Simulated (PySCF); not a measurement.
Al(F)2(OH)(AsH3) (AlAsF2H4O), SMILES [AsH3].[F][Al]([OH])[F] (of its parts, which are bonded in the computed structure), neutral, multiplicity 1.

Coordinates come from a PBE-D3(BJ)/def2-SVP optimisation. The structure was generated by enumeration; whether it is a known compound was not checked. One conformer was computed; it need not be the lowest.

Level of theory: PySCF with PBE-D3(BJ)/def2-SVP.

Frequencies are harmonic and unscaled.

```csv
mode,ν (cm⁻¹),IR (km/mol),moving atoms (share of kinetic energy)
1,43,1.0,"O 47 %, F 27 %, H 14 %"
2,55,1.7,"F 76 %, H 11 %"
3,96,0.2,H 97 %
4,152,8.5,"As 47 %, F 30 %, O 15 %"
5,204,18.1,"H 37 %, F 30 %, O 25 %"
6,214,26.7,"F 52 %, H 19 %, O 17 %, Al 11 %"
7,252,28.9,"H 62 %, F 25 %"
8,312,206.1,"Al 66 %, F 15 %, O 9 %, H 9 %"
9,317,22.1,H 78 %
10,328,30.2,H 76 %
11,589,120.5,"H 67 %, O 26 %"
12,661,56.4,"F 61 %, O 22 %, H 13 %"
13,885,44.2,H 92 %
14,895,96.1,"Al 50 %, F 38 %, O 8 %"
15,906,91.4,"Al 50 %, O 22 %, F 21 %"
16,977,11.3,H 98 %
17,978,12.9,H 99 %
18,2205,54.2,H 99 %
19,2228,38.8,H 99 %
20,2237,29.3,H 99 %
21,3817,71.6,H 94 %
```
